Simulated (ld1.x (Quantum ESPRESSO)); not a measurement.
Pt (Z = 78): excitation energies, all-electron against RRKJ

ld1.x (Quantum ESPRESSO) 7.5 input, shortened:

```
&input
   title='Pt', zed=78., rel=1, dft='PBE', iswitch=3,
   config='[Xe] 4f14 5d8 6s0 6p0'
 /
 &inputp
   pseudotype=2, tm=.false., rho0=0.001, lloc=2,
   nlcc=.false.
 /
4
5S  1  0   2.00   0.00  1.50  1.50  0.0
5P  2  1   6.00   0.00  1.40  1.40  0.0
4F  4  3  14.00   0.00  0.90  0.90  0.0
5D  3  2   8.00   0.00  1.65  1.65  0.0
 &test
   configts(1)='4f14 5s2 5p6 5d8 6s0 6p0'
 /
```

Energies are relative to the spin-unpolarised reference configuration 4f14 5s2 5p6 5d8 6s0 6p0; without spin polarisation the order of configurations can differ from experiment. Not all tests gave a result: 4 of 7 tests not solved or not reliable. Left out of the table: 4f14 5s2 5p6 5d9 6s1 6p0 (an occupied level unbound or not found, printed error -3.5 eV); 4f13 5s2 5p6 5d10 6s0 6p0 (solver errors, printed error -11549 eV); 4f13 5s2 5p6 5d9 6s1 6p0 (solver errors, printed error -12264 eV); 4f14 5s2 5p6 5d8 6s1 6p0 (an occupied level unbound or not found, printed error -4.0 eV).

```
    valence configuration  charge  ΔE all-electron (eV)  error AE − PS (meV)
 4f14 5s2 5p6 5d9 6s0 6p0      +1               -19.966                 +3.4
 4f14 5s2 5p6 5d7 6s0 6p0      +3                32.217                 -6.1
4f14 5s2 5p6 5d10 6s0 6p0       0               -29.177                 +5.0
```

Levels in the configuration 4f14 5s2 5p6 5d9 6s0 6p0:

```json
{"level": "4f", "all-electron (eV)": "-78.266", "pseudo (eV)": "-78.297"}
{"level": "5s", "all-electron (eV)": "-110.052", "pseudo (eV)": "-110.059"}
{"level": "5p", "all-electron (eV)": "-64.304", "pseudo (eV)": "-64.308"}
{"level": "5d", "all-electron (eV)": "-14.304", "pseudo (eV)": "-14.306"}
```

ld1.x printed “convergence not achieved” for 1 of the counted tests; its residual had stalled under 1e-8, short of the target of 1e-14.

Note: ghost states, extra bound levels that the all-electron valence spectrum of the same l lacks: p at -1240.7 eV, s at -641.9 eV. A true bound ghost makes a file unfit for plane-wave use.

Cost: the run behind this took 6.1 s of wall time on one thread (processor not recorded).
